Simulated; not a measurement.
C$_{8}$H$_{9}$, charge +1, singlet, geometry from GFN2-xTB (a state made from the parent by changing its charge). Base run: BLYP/STO-3G.

The program was given this input:
Input:
```yaml
crystal:
  periodic: [false, false, false]
  atoms:
    - {symbol: C, position_ang: [2.96630192, -0.18239839, 0.33901640]}
    - {symbol: C, position_ang: [1.49909473, -0.08997287, 0.20555218]}
    - {symbol: C, position_ang: [0.80282385, -0.16414967, -1.04308703]}
    - {symbol: C, position_ang: [-0.56080538, -0.07822038, -1.19432496]}
    - {symbol: C, position_ang: [-1.41522483, 0.09389065, -0.11122668]}
    - {symbol: C, position_ang: [-2.89284472, 0.19129128, -0.19272199]}
    - {symbol: C, position_ang: [-0.79570336, 0.17616973, 1.16783160]}
    - {symbol: C, position_ang: [0.51513597, 0.07047083, 1.08054290]}
    - {symbol: H, position_ang: [3.44044816, -0.34368133, -0.62432646]}
    - {symbol: H, position_ang: [3.22738865, -1.00467227, 1.00501912]}
    - {symbol: H, position_ang: [3.35699440, 0.73691049, 0.77566619]}
    - {symbol: H, position_ang: [1.45174738, -0.29773502, -1.89824231]}
    - {symbol: H, position_ang: [-0.97660257, -0.14730650, -2.18924576]}
    - {symbol: H, position_ang: [-3.24831838, 1.12135221, 0.24874864]}
    - {symbol: H, position_ang: [-3.36535639, -0.63045357, 0.34467698]}
    - {symbol: H, position_ang: [-3.21426591, 0.15506552, -1.23038710]}
    - {symbol: H, position_ang: [-1.38470460, 0.30803328, 2.05859603]}
basis:
  gaussian:
    orbitals: STO-3G
hamiltonian:
  xc: blyp
total_charge: 1
```

Each row names what was changed in the base input (with any setting that the change needs).

| change | ΔE vs base (eV) | <S^2> |
|---|---|---|
| base | 0.00 | 0.000 |
| charge = 3; multiplicity = 1 | ___ | 0.000 |
| charge = 1; multiplicity = 3 | 1.51 | 2.006 |
| charge = 1; multiplicity = 3; reference = restricted open-shell | 1.53 | 2.000 |
| charge = 2; multiplicity = 2 | 13.47 | 0.753 |
| reference = unrestricted | 0.00 | 0.000 |
| charge = 1; multiplicity = 5 | ___ | ___ |
| charge = 0; multiplicity = 2 | ___ | ___ |
| charge = 2; multiplicity = 4 | 15.40 | 3.754 |
| charge = 2; multiplicity = 2; reference = restricted open-shell | 13.48 | 0.750 |

Q: Fill in the missing entries.

A: 
- charge = 3; multiplicity = 1, ΔE vs base (eV): 33.46
- charge = 1; multiplicity = 5, ΔE vs base (eV): 6.16
- charge = 1; multiplicity = 5, <S^2>: 6.004
- charge = 0; multiplicity = 2, ΔE vs base (eV): -5.53
- charge = 0; multiplicity = 2, <S^2>: 0.755

All states are at the same geometry, so the differences are vertical. Another spin state of an ion may lie lower. Anions depend strongly on diffuse functions, and one that lies above the neutral species isn't bound at this level. A row whose <S^2> is well above S(S+1) is a mixture of spin states.
